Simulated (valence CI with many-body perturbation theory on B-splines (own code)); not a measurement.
**Level structure of Fm XCVI**

Calculated by valence CI with perturbative core correlation (CI+MBPT): three valence electrons over a frozen Dirac-Fock core [He], radial functions for each j: 11 s, 11 p, 10 d, 8 f, 5 g, 2 h, with the one-electron correlation potential Σ1 (screened to all orders), the two-electron term Σ2, the three-electron term Σ3, Breit, model QED; selected single and double excitations, second order for the rest, scaled by the run's own slope (own B-spline code, finite nucleus).

The last digits are not significant, and no measured levels were compared; by estimate large intervals hold to a few tenths of a per cent, small ones and those within an open d or f shell to about a per cent.

Levels 91 to 135 of 195, with energies above the lowest level, (2s^2 2p1/2) J=1/2. "Leading %" is the weight of the configuration and term that name the level; weights of strongly mixed levels are sums over their largest components and can fall short. In the jj column 3d3/2^4 stands for four electrons in 3d with j = 3/2. Lifetimes count E1, E2, E3, M1 and M2 decay at the calculated energies, and are blank where another channel may lead or the interval is too uncertain; long ones can be off by a factor of two.

| No. | Configuration | Term | J | E (eV) | Leading % | g | Leading jj | Lifetime |
| --- | --- | --- | --- | --- | --- | --- | --- | --- |
| 91 | 2s2p4p | ²D | 5/2 | 31234 | 43 | 1.285 | 2s 2p1/2 4p3/2 (100 %) | 5.10 fs |
| 92 | 2s2p4p | ²D | 3/2 | 31235 | 39 | 1.250 | 2s 2p1/2 4p3/2 (100 %) | 1.33 fs |
| 93 | 2s2p4p | ²P | 1/2 | 31236 | 45 | 1.371 | 2s 2p1/2 4p3/2 (100 %) | 962 as |
| 94 | 2s2p4d | ²F° | 5/2 | 31258 | 39 | 0.967 | 2s 2p1/2 4d3/2 (100 %) | 1.18 fs |
| 95 | 2s2p4d | ²D° | 3/2 | 31265 | 28 | 1.003 | 2s 2p1/2 4d3/2 (100 %) | 342 as |
| 96 | 2s2p4d | ⁴D° | 1/2 | 31269 | 51 | 0.480 | 2s 2p1/2 4d3/2 (99 %) | 290 as |
| 97 | 2s2p4d | ⁴D° | 5/2 | 31404 | 28 | 1.234 | 2s 2p1/2 4d5/2 (100 %) | 370 as |
| 98 | 2s2p4f | ⁴G | 5/2 | 31411 | 39 | 0.864 | 2s 2p1/2 4f5/2 (97 %) | 813 as |
| 99 | 2p²3p | ⁴D° | 5/2 | 31425 | 51 | 1.384 | 2p1/2 2p3/2 3p3/2 (99 %) | 710 as |
| 100 | 2p²3p | ²P° | 1/2 | 31429 | 38 | 1.529 | 2p1/2 2p3/2 3p3/2 (99 %) | 711 as |
| 101 | 2p²3p | ²D° | 3/2 | 31432 | 51 | 1.062 | 2p1/2 2p3/2 3p3/2 (97 %) | 735 as |
| 102 | 2p²3p | ²F° | 7/2 | 31434 | 63 | 1.182 | 2p1/2 2p3/2 3p3/2 (95 %) | 520 as |
| 103 | 2s2p4d | ²F° | 7/2 | 31442 | 42 | 1.200 | 2s 2p1/2 4d5/2 (97 %) | 481 as |
| 104 | 2s2p4d | ²F° | 5/2 | 31447 | 35 | 1.140 | 2s 2p1/2 4d5/2 (99 %) | 372 as |
| 105 | 2s2p4f | ²G | 7/2 | 31448 | 40 | 0.953 | 2s 2p1/2 4f5/2 (91 %) | 1.07 fs |
| 106 | 2s2p4d | ²P° | 3/2 | 31449 | 38 | 1.164 | 2s 2p1/2 4d5/2 (97 %) | 383 as |
| 107 | 2s2p4f | ⁴G | 5/2 | 31454 | 34 | 0.866 | 2s 2p1/2 4f5/2 (97 %) | 723 as |
| 108 | 2s2p4f | ⁴F | 3/2 | 31456 | 44 | 0.691 | 2s 2p1/2 4f5/2 (97 %) | 745 as |
| 109 | 2s2p3d | ⁴F° | 9/2 | 31462 | 100 | 1.283 | 2s 2p3/2 3d5/2 (100 %) | 277 fs |
| 110 | 2p²3p | ⁴S° | 3/2 | 31476 | 34 | 1.399 | 2p1/2 2p3/2 3p3/2 (96 %) | 737 as |
| 111 | 2p²3p | ²D° | 5/2 | 31478 | 54 | 1.163 | 2p1/2 2p3/2 3p3/2 (80 %) | 482 as |
| 112 | 2s2p4f | ⁴F | 7/2 | 31498 | 26 | 1.135 | 2s 2p1/2 4f7/2 (99 %) | 841 as |
| 113 | 2s2p3d | ²D° | 5/2 | 31505 | 31 | 1.262 | 2s 2p3/2 3d5/2 (81 %) | 240 as |
| 114 | 2s2p3d | ⁴D° | 7/2 | 31507 | 55 | 1.262 | 2s 2p3/2 3d5/2 (97 %) | 133 as |
| 115 | 2p²3d | ⁴F | 5/2 | 31511 | 46 | 0.917 | 2p1/2 2p3/2 3d3/2 (98 %) | 976 as |
| 116 | 2p²3d | ⁴F | 3/2 | 31513 | 43 | 0.895 | 2p1/2 2p3/2 3d3/2 (98 %) | 423 as |
| 117 | 2p²3p | ²P° | 1/2 | 31520 | 76 | 0.601 | 2p1/2 2p3/2 3p3/2 (86 %) | 507 as |
| 118 | 2s2p3d | ²D° | 3/2 | 31522 | 38 | 1.170 | 2s 2p3/2 3d5/2 (96 %) | 209 as |
| 119 | 2p²3d | ⁴D | 1/2 | 31525 | 76 | 0.300 | 2p1/2 2p3/2 3d3/2 (100 %) | 598 as |
| 120 | 2p²3d | ²G | 7/2 | 31530 | 49 | 0.985 | 2p1/2 2p3/2 3d3/2 (83 %) | 1.07 fs |
| 121 | 2s2p4f | ²G | 9/2 | 31538 | 43 | 1.152 | 2s 2p1/2 4f7/2 (100 %) | 853 as |
| 122 | 2s2p4f | ²D | 5/2 | 31540 | 34 | 1.101 | 2s 2p1/2 4f7/2 (87 %) | 499 as |
| 123 | 2s2p4f | ²G | 7/2 | 31541 | 32 | 1.101 | 2s 2p1/2 4f7/2 (92 %) | 855 as |
| 124 | 2p²3d | ²D | 5/2 | 31550 | 26 | 1.086 | 2p1/2 2p3/2 3d3/2 (84 %) | 143 as |
| 125 | 2p²3d | ²D | 3/2 | 31551 | 47 | 1.066 | 2p1/2 2p3/2 3d3/2 (99 %) | 123 as |
| 126 | 2s2p3d | ²P° | 1/2 | 31553 | 70 | 0.785 | 2s 2p3/2 3d5/2 (86 %) | 183 as |
| 127 | 2p²3d | ²P | 1/2 | 31568 | 40 | 1.446 | 2p1/2 2p3/2 3d3/2 (100 %) | 122 as |
| 128 | 2s2p3d | ²F° | 7/2 | 31623 | 72 | 1.154 | 2s 2p3/2 3d5/2 (99 %) | 501 as |
| 129 | 2s2p3d | ²D° | 5/2 | 31644 | 62 | 1.132 | 2s 2p3/2 3d5/2 (99 %) | 121 as |
| 130 | 2s2p3d | ²P° | 3/2 | 31649 | 69 | 1.241 | 2s 2p3/2 3d5/2 (100 %) | 175 as |
| 131 | 2p²4p | ²P° | 3/2 | 31716 | 37 | 1.317 | 2p1/2^2 4p3/2 (98 %) | 1.25 fs |
| 132 | 2p²4d | ²D | 3/2 | 31739 | 44 | 0.783 | 2p1/2^2 4d3/2 (98 %) | 1.20 fs |
| 133 | 2p²4d | ²D | 5/2 | 31923 | 37 | 1.187 | 2p1/2^2 4d5/2 (96 %) | 358 as |
| 134 | 2p²3d | ⁴D | 7/2 | 31925 | 47 | 1.277 | 2p1/2 2p3/2 3d5/2 (100 %) | 2.26 fs |
| 135 | 2p²4f | ²F° | 5/2 | 31932 | 43 | 0.841 | 2p1/2^2 4f5/2 (99 %) | 791 as |

The calculation behind this took 73 s (wall time) on one thread of Arm Neoverse V2. The host was shared with other jobs.
